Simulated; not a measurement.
Q: These are the eigenvalues of the occupied orbitals of an atom or ion with whole-number occupations (eV). All-electron calculation, Dirac Kohn-Sham, XLYP, spin-unpolarised, spherical densities, point nucleus. Program: a radial shooting solver on a logarithmic mesh with Libxc functionals.

orbital  eigenvalue
1s1/2     -157833.9
2s1/2     -30986.68
2p1/2     -29963.92
2p3/2     -22751.13
3s1/2     -8134.350
3p1/2     -7675.809
3p3/2     -5960.932
3d3/2     -5283.997
3d5/2     -4966.539
4s1/2     -2236.426
4p1/2     -2023.947
4p3/2     -1550.275
4d3/2     -1228.782
4d5/2     -1147.127
4f5/2     -723.5637
4f7/2     -700.3634
5s1/2     -551.0296
5p1/2     -461.7383
5p3/2     -334.7079
5d3/2     -207.5883
5d5/2     -189.1130
6s1/2     -105.2301
6p1/2      -77.5139
6p3/2      -56.5355
5f5/2      -46.8411
5f7/2      -43.8396
7s1/2      -28.1892

Which element is it, and in what charge state? The configuration may be excited. Open shells, if any, are shared by 2j + 1.

A: Z = 104, rutherfordium, charge +3: Rf3+ in [Rn] 5f14 7s1. The list shows which subshells hold electrons but not how many an open one holds; the 1s level, -5800.3 hartree, gives Z - s = 107.7 by -(Z - s)^2/2, which with screening and relativity narrows Z to a few neighbours, and the depths of the outer levels then fix element, charge and occupations together.

The run behind this took 0.23 s of wall time on one thread (processor not recorded).
